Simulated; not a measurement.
Program: an electronic-structure code. Geometries: PBE0-D4/def2-TZVP. ΔE: electronic, gas phase. CBS: MP2 limit from def2 TZ/QZ plus the TZ coupled-cluster correction, frozen cores. DFT in def2-TZVPP. For Ga outer-core shells are correlated without core-valence functions, which leaves a few kJ/mol of doubt a bond. Scalar relativity is left out up to krypton. Each species was taken in one conformer, which may not be the lowest.

Consider the substitution at a C–C bond: `CCc1cccc(C)c1` + `[NH2][GaH2]` → `CC[NH][GaH2]` + `Cc1ccccc1`.

`CCc1cccc(C)c1`:

```xyz
21

C     1.049    2.093    1.800
C    -0.201    1.220    1.815
C    -0.409    0.502    0.513
C    -1.139    1.088   -0.516
C    -1.291    0.435   -1.728
C    -0.715   -0.810   -1.928
C     0.021   -1.418   -0.917
C     0.669   -2.752   -1.132
C     0.159   -0.748    0.294
H     0.987    2.848    1.013
H     1.183    2.608    2.755
H     1.941    1.492    1.610
H    -1.076    1.840    2.033
H    -0.125    0.489    2.626
H    -1.598    2.060   -0.361
H    -1.869    0.895   -2.521
H    -0.845   -1.320   -2.877
H     1.683   -2.635   -1.527
H     0.746   -3.313   -0.199
H     0.108   -3.356   -1.848
H     0.722   -1.218    1.096
```

`[NH2][GaH2]`:

```xyz
6

N     0.550    0.556    0.544
Ga   -0.497   -0.502   -0.491
H     0.221    1.375    1.027
H     1.530    0.395    0.704
H    -1.997   -0.092   -0.623
H     0.192   -1.732   -1.161
```

`CC[NH][GaH2]`:

Cartesian coordinates in Å:
```
C 1.210 -0.422 1.145
C 0.692 0.446 0.009
N -0.750 0.468 -0.079
Ga -1.791 -0.161 -1.426
H 0.834 -0.067 2.108
H 2.303 -0.404 1.186
H 0.884 -1.457 1.018
H 1.087 0.075 -0.942
H 1.088 1.465 0.126
H -1.187 0.854 0.745
H -3.336 -0.033 -1.240
H -1.032 -0.764 -2.651
```

`Cc1ccccc1`:

Z-matrix (Å, degrees):
```
C
C 1 1.499
H 1 1.092 2 111.4
H 1 1.091 2 111.4 3 120.9
H 1 1.095 2 110.9 3 -119.5
C 2 1.392 1 120.9 3 -148.5
C 2 1.392 1 120.9 3 32.6
C 6 1.387 2 121.0 1 -178.6
H 6 1.085 2 119.3 1 1.6
C 7 1.386 2 121.0 1 178.6
H 7 1.085 2 119.3 1 -1.6
C 8 1.387 6 120.2 2 -0.1
H 8 1.084 6 119.8 2 -179.9
H 10 1.084 7 119.8 2 179.9
H 12 1.084 8 120.3 6 -179.8
```

```csv
species,PBE energy (Eh)
`CCc1cccc(C)c1`,-349.84017
`[NH2][GaH2]`,-1981.67444
`CC[NH][GaH2]`,-2060.20604
`Cc1ccccc1`,-271.29554
```

Problem. Work out ΔE.

Solution. ΔE = (-2060.20604) + (-271.29554) − (-349.84017) − (-1981.67444) = 0.01303 Eh = +34.2 kJ/mol. CCSD(T)/CBS gives +41.0 kJ/mol.

Largest T1 diagnostic among the species: 0.014.

From BLYP to BHLYP (50 % exact exchange), in def2-TZVPP and without D4, ΔE moves by +5.6 kJ/mol. In def2-TZVPP, CCSD(T) changes the Hartree–Fock value by +6.3 kJ/mol (the triples alone add +1.0 kJ/mol) and MP2 changes it by +12.6 kJ/mol.

Wall-clock times of runs on species here (6 to 21 atoms): PBE0-D4/def2-TZVPP single point (4 runs), 0.45 to 7.5 s each on 2 to 4 threads, plus one NVIDIA H100 GPU for 2 of the runs; PBE0-D4/def2-TZVP relaxation (4 runs), 2.3 to 72 s each on 2 to 4 threads, plus one NVIDIA H100 GPU for 2 of the runs; CCSD(T)/def2-TZVPP single point (4 runs), 2.7 s to 3.8 min each on 2 to 4 threads, plus one NVIDIA H100 GPU for 2 of the runs; PBE0-D4/def2-TZVP vibrational analysis (3 runs), 11 s to 5.7 min each on 2 to 4 threads, plus one NVIDIA H100 GPU for one of the runs. They ran on various AMD EPYC and Intel Xeon processors. The hosts and some GPUs were shared with other jobs. The program was a development build.
